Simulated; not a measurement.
Species: Si29H30(OCH3)6 nanodot, groups spread as far apart as possible, charge 0, multiplicity 1, gas phase. Level: PBE-D3(BJ)/def2-SVP.  1 Ha = 27.2114 eV.

```
state (all at the geometry of the parent)  total energy (Ha)
-----------------------------------------  -----------------
parent, N electrons                              -9096.64395
N − 1 electrons                                  -9096.38819
N + 1 electrons                                  -9096.69186
```

The Kohn–Sham HOMO–LUMO gap of the parent is 3.11 eV, and the atom farthest from the centroid lies 7.3 Å from it.

Problem. Work out the vertical ionisation energy, the vertical electron affinity and the fundamental gap. Read what the fundamental gap exceeds the Kohn–Sham gap by as a charging energy e²/C, and give C and the radius of a conducting sphere of that capacitance.

Solution. IE = E(N − 1) − E(N) = 0.25576 Ha = 6.96 eV. EA = E(N) − E(N + 1) = 0.04791 Ha = 1.30 eV. Both are measured against an electron at rest far away. Fundamental gap IE − EA = 5.66 eV. The basis has no diffuse functions, which puts the anion too high, so the affinity is too small and the gap too large. Charging energy U = 5.66 − 3.11 = 2.55 eV. C = e²/U = 0.1602 aF·eV / 2.55 eV = 0.063 aF. A sphere has C = 4πε₀R, so R = 14.40 eV·Å / U = 5.6 Å, against 7.3 Å to the farthest nucleus. The reading is a model: it holds as far as a semilocal functional adds the electron as a classical charge, and a dielectric around the species lowers U.
